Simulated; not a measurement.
A set of 12 reactions (ligand exchange), with CCSD(T)/CBS values in kJ/mol:

| reaction | ΔE |
| --- | --- |
| `B[SiH2]B[SiH2]C` + `N[PH][AlH2]` → `C[SiH2]N[PH][AlH2]` + `B[SiH2]B` | -67.0 |
| `N=C([SiH3])[SeH]` + `C[SiH](N)S` → `C[SiH](S)N[SiH3]` + `N=C[SeH]` | -60.0 |
| `O[SiH]([SiH3])CCl` + HCl → `O[SiH]([SiH3])Cl` + `CCl` | -108.9 |
| `[CH3][SnH2][SiH3]` + `CB(C)N` → `CB(C)N[SiH3]` + `[CH3][SnH3]` | -8.6 |
| `C[CH2][Ge][CH2]C` + NH₃ → `C[CH2][Ge][NH2]` + `CC` | -98.8 |
| `FBN[SiH3]` + `CNC` → `CN(C)BF` + `N[SiH3]` | -15.1 |
| `[SiH3]C[SeH]` + `O[SiH2]S` → `[SiH3]O[SiH2]S` + `C[SeH]` | -103.9 |
| `F[SiH](F)[SeH]` + `N[SiH](Cl)Cl` → `F[SiH](F)N[SiH](Cl)Cl` + H₂Se | -19.5 |
| `[NH2][ZnH]` + `CNC` → `C[N](C)[ZnH]` + NH₃ | 8.1 |
| `C=C=C([SiH3])CCl` + `[OH][GeH2][F]` → `[F][GeH2][O][SiH3]` + `C=C=CCCl` | -89.6 |
| `N[Si](N)(N)F` + `C=N` → `C=N[Si](N)(N)F` + NH₃ | 11.9 |
| `[OH][Al]([F])[CH2]Cl` + H–F → `[OH][Al]([F])[F]` + `CCl` | -177.2 |

Isolated molecules relaxed with PBE0-D4/def2-TZVP; ΔE leaves out vibrations. CBS: MP2 limit from def2 TZ/QZ plus the TZ coupled-cluster correction, frozen cores. This one scheme is used for every species. DFT in def2-TZVPP. B3LYP here is the variant with VWN-RPA as its local correlation; programs differ in this. Elements past krypton have def2 core potentials. For Ge, Se, Sn outer-core shells are correlated without core-valence functions, which leaves a few kJ/mol of doubt a bond. Scalar relativity is left out up to krypton. One conformer a species, not always the lowest. Close contacts that the SMILES don't draw, and that count in the energies: Cl···Al 2.59 Å in `[OH][Al]([F])[CH2]Cl`.

(1) Give the mean, mean absolute and largest difference (level minus CCSD(T)/CBS, kJ/mol) for: r2SCAN-D4, PBE0-D4, B3LYP-D4, ωB97X-V, ωB97M-V, PBE, PBE0, MP2/def2-TZVPP, SCS-MP2/def2-TZVPP, CCSD/def2-TZVPP, CCSD(T)/def2-TZVPP, HF/def2-QZVPP, HF/CBS(def2), MP2/CBS(def2). (An estimate is asked.)

The largest T1 diagnostic in the set is 0.016, for `[NH2][ZnH]` (customary mark 0.02).

CCSD(T)/CBS is a level of theory with its own doubt, and the functionals carry their triple-zeta basis error, so these figures describe this set and don't rank the functionals.

Answers

(1) Computed: 
| level | mean | mean absolute | largest |
| --- | --- | --- | --- |
| r2SCAN-D4 | 0.1 | 2.8 | -9.3 |
| PBE0-D4 | 4.1 | 4.7 | 12.0 |
| B3LYP-D4 | -2.0 | 2.2 | -7.0 |
| ωB97X-V | -0.9 | 1.9 | -5.3 |
| ωB97M-V | -0.6 | 1.9 | -5.0 |
| PBE | 6.8 | 8.7 | 19.6 |
| PBE0 | 4.0 | 5.8 | 12.5 |
| MP2/def2-TZVPP | -2.5 | 3.1 | -9.3 |
| SCS-MP2/def2-TZVPP | -4.7 | 4.8 | -10.9 |
| CCSD/def2-TZVPP | -2.5 | 3.2 | -6.0 |
| CCSD(T)/def2-TZVPP | -1.1 | 1.7 | -5.2 |
| HF/def2-QZVPP | -12.5 | 16.3 | -28.9 |
| HF/CBS(def2) | -12.7 | 16.4 | -29.2 |
| MP2/CBS(def2) | -1.4 | 2.6 | -8.8 |

Wall-clock times of runs on species here (2 to 15 atoms): PBE0-D4/def2-TZVPP single point (44 runs), 0.15 to 20 s each on 2 to 4 threads, plus one NVIDIA H100 GPU for 4 of the runs; wB97X-V/def2-TZVPP single point (44 runs), 0.4 to 19 s each on 2 to 4 threads, plus one NVIDIA H100 GPU for 4 of the runs; MP2/def2-QZVPP single point (33 runs), 3.2 to 42 s each on 2 to 4 threads, plus one NVIDIA H100 GPU for 4 of the runs; PBE0-D4/def2-TZVP vibrational analysis (35 runs), 1.2 s to 4.8 min each on 2 to 4 threads, plus one NVIDIA H100 GPU for one of the runs. They ran on various AMD EPYC, Arm Neoverse and Intel Xeon processors (where recorded). Some hosts and some GPUs were shared, and the program was a development build.
